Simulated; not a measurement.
Consider the formal exchange of groups at the Se–C bond: `[SiH3]C[SeH]` + `[CH3][Zn][F]` → `[F][Zn][CH2][SeH]` + `C[SiH3]`.

Computed with an electronic-structure code on PBE0-D4/def2-TZVP structures; ΔE is electronic, products minus reactants. CCSD(T)/CBS adds triple-zeta CCSD(T) − MP2 to the extrapolated MP2 energy (def2 sets, frozen cores). This one scheme is used for every species. DFT in def2-TZVPP. B3LYP here is the variant with VWN-RPA as its local correlation; programs differ in this. For Se outer-core shells are correlated without core-valence functions, which leaves a few kJ/mol of doubt a bond. Scalar relativity is left out up to krypton. Each species was taken in one conformer, which may not be the lowest.

`[SiH3]C[SeH]`:

Z-matrix (Å, degrees):
```
Si
C 1 1.874
H 1 1.490 2 110.5
H 1 1.484 2 109.8 3 120.7
H 1 1.487 2 109.2 3 -119.4
Se 2 1.957 1 111.3 3 177.7
H 2 1.090 1 112.8 3 54.0
H 2 1.092 1 110.1 3 -66.6
H 6 1.470 2 95.5 1 -48.6
```

`[CH3][Zn][F]`:

```xyz
6

C    -0.167    0.375    0.616
Zn    0.264   -0.594   -0.976
F     0.660   -1.483   -2.436
H    -1.230    0.280    0.842
H     0.404   -0.011    1.462
H     0.069    1.433    0.491
```

`[F][Zn][CH2][SeH]`:

```xyz
7

F     1.893   -2.806    0.058
Zn    1.044   -1.278    0.025
C     0.145    0.419   -0.011
Se   -1.786    0.143    0.005
H     0.438    0.999    0.863
H     0.429    0.957   -0.916
H    -2.163    1.566   -0.025
```

`C[SiH3]`:

Cartesian coordinates in Å:
```
C -0.582 -0.797 0.031
Si 0.521 0.713 -0.027
H -0.581 -1.239 1.029
H -0.239 -1.555 -0.677
H -1.611 -0.535 -0.224
H 0.053 1.743 0.939
H 0.516 1.316 -1.388
H 1.923 0.354 0.318
```

Question: Is it downhill or uphill in electronic energy at CCSD(T)/CBS, and by how much? (Best estimate.)

Answer: Computed: Uphill: ΔE = +5.1 kJ/mol.

Question: What do these levels give: BLYP-D4, B2PLYP, PBE-QIDH, B3LYP, r2SCANh, r2SCAN0? (Estimate.)

Answer: The calculation gave: BLYP-D4 6.6, B2PLYP 3.9, PBE-QIDH 3.8, B3LYP 3.4, r2SCANh 4.2, r2SCAN0 3.9 kJ/mol.

Question: What do rigid-rotor, harmonic-oscillator terms from PBE0-D4/def2-TZVP frequencies (298.15 K, 1 bar) make of the CCSD(T)/CBS value? (An estimate is asked.)

Answer: the program gave: ΔZPE = +0.2 kJ/mol, ΔH = +5.4 kJ/mol, ΔS = 2 J/(mol·K), ΔG = +4.7 kJ/mol.

Largest T1 diagnostic among the species: 0.016.

In def2-TZVPP, CCSD(T) changes the Hartree–Fock value by +6.0 kJ/mol (the triples alone add +0.7 kJ/mol) and MP2 changes it by +7.2 kJ/mol. Leaving LDA and LC-ωPBE aside and taking each functional with its dispersion term where it has one, the values, not all of them listed here, spread over 3.0 kJ/mol, from B97M-V to BLYP-D4. LDA lies +3.8 kJ/mol from PBE without D4. At CCSD(T), def2-SVP lies −5.6 kJ/mol from the extrapolated value and def2-TZVPP −0.6 kJ/mol.

Wall-clock times of runs on species here (6 to 9 atoms): BLYP-D4/def2-TZVPP single point (4 runs), 0.65 to 2.7 s each; PBE0-D4/def2-TZVPP single point (4 runs), 0.7 to 3.9 s each; CCSD(T)/def2-SVP single point (2 runs), 0.35 to 4.6 s each; B97M-V/def2-TZVPP single point (4 runs), 2 to 14 s each; CCSD(T)/def2-TZVPP single point (2 runs), 3.9 s to 1.7 min each; PBE0-D4/def2-TZVP vibrational analysis (4 runs), 15 s to 2.5 min each. They ran on 2 to 4 threads of various Arm Neoverse and Intel Xeon processors (where recorded). Some hosts were shared, and the program was a development build.
